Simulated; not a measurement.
`N=C[SiH2][SeH]` + `[OH][AlH2]` → `N=C[O][AlH2]` + `[SiH3][SeH]`  (substitution at a C–Si bond)

Program: an electronic-structure code. Geometries: PBE0-D4/def2-TZVP. ΔE: electronic, gas phase. CCSD(T)/CBS adds triple-zeta CCSD(T) − MP2 to the extrapolated MP2 energy (def2 sets, frozen cores). This one scheme is used for every species. DFT in def2-TZVPP. For Se outer-core shells are correlated without core-valence functions, which leaves a few kJ/mol of doubt a bond. Scalar relativity is left out up to krypton. Each species was taken in one conformer, which may not be the lowest.

(1) Is it downhill or uphill in electronic energy at CCSD(T)/CBS, and by how much? (Estimate.)

(2) What do these levels give: ωB97M-V, PBE, CCSD/def2-TZVPP, CCSD(T)/def2-TZVPP, MP2/def2-QZVPP, HF/CBS(def2)? (Best estimate.)

Largest T1 diagnostic among the species: 0.015.

Results:

(1) Computed: Uphill: ΔE = +16.9 kJ/mol.

(2) The program gave: ωB97M-V 9.5, PBE 4.3, CCSD/def2-TZVPP 11.6, CCSD(T)/def2-TZVPP 12.4, MP2/def2-QZVPP 18.2, HF/CBS(def2) -4.0 kJ/mol.

In def2-TZVPP, CCSD(T) changes the Hartree–Fock value by +16.1 kJ/mol (the triples alone add +0.8 kJ/mol) and MP2 changes it by +19.4 kJ/mol.

Wall times of runs on species here (5 to 9 atoms): PBE0-D4/def2-TZVPP single point (4 runs), 0.7 to 2.8 s each on 2 to 4 threads; PBE0-D4/def2-TZVP vibrational analysis (3 runs), 22 to 99 s each on 2 threads. The processor was Arm Neoverse V1 (where recorded). Some hosts were shared, and the program was a development build.
